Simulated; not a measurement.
One elementary step

Start structure (Si$_{2}$H$_{4}$Cl$_{2}$, singlet), relaxed at PBE0-D4/def2-TZVP:

Si1  (-0.439, 0.730, 0.704)
Si2  (0.441, -0.932, -0.680)
H3  (-1.080, 0.239, 1.946)
Cl4  (-1.862, 1.786, -0.333)
Cl5  (1.069, 2.004, 1.267)
H6  (-0.651, -1.851, -1.097)
H7  (1.043, -0.284, -1.872)
H8  (1.478, -1.692, 0.065)
(Å)

The step: Si₂H₄Cl₂ ([SiH3][SiH]([Cl])[Cl]) → SiCl₂ + SiH₄; bonds formed: Si2–H3; bonds broken: Si1–Si2, Si1–H3. Program: an electronic-structure code. Basis: def2-TZVPP and def2-QZVPP. Cores are frozen in the correlated methods. Extrapolation: Hartree–Fock as exp(−7.88 √X), correlation as X^−2.97. Energies below are by CCSD(T) at an estimated basis limit (MP2 extrapolated from triple and quadruple zeta, plus CCSD(T) − MP2 in triple zeta).

**Question.** What are the electronic barrier and the energy of the step, from the start structure to the end structure? (To be estimated.)

**Answer.** By the calculation: Barrier 52.25 kcal/mol; step energy 33.81 kcal/mol (uphill); reverse barrier, their difference, 18.44 kcal/mol. Barrier and step energy count from the start structure, the reverse barrier from the end structure.

The saddle point: One imaginary mode of 437i cm⁻¹.
```json
{"pair": "Si2–H3", "start (Å)": "3.25", "saddle (Å)": "1.74", "end (Å)": "1.50"}
{"pair": "Si1–Si2", "start (Å)": "2.34", "saddle (Å)": "2.36", "end (Å)": "3.31"}
{"pair": "Si1–H3", "start (Å)": "1.48", "saddle (Å)": "1.70", "end (Å)": "2.46"}
```

Zero-point energy (harmonic, PBE0-D4): ZPE is 23.29 kcal/mol at the start and 22.24 kcal/mol at the saddle, so the barrier goes from 52.25 to 51.21 kcal/mol.

First-order rate constant out of the start structure at 498 K by transition-state theory, with harmonic vibrational free energies alone and no tunnelling: ΔA‡ = 52.31 kcal/mol, so k = (kB T/h) exp(−ΔA‡/kB T) ≈ 10^-10 s⁻¹ (an order of magnitude at best: rotation, the number of equivalent paths and anharmonicity are left out).

The T1 diagnostic stays at or below 0.013.

Losses and insertions of silylenes and their heavier kin drive the gas-phase chemistry of silicon and germanium vapour deposition.

Labels in which every atom is bracketed show which atoms are joined, not bond orders.

For scale, one of the runs: CCSD(T)/def2-TZVPP, 224 basis functions, launched by `dft run in.yaml --threads 4 --pin off --events-out ev --progress --plain --max-ram 9574MiB`. The run took 72 s on 4 CPU threads of an Arm Neoverse V1 (shared host), with 3.1 GiB of host memory at its peak.
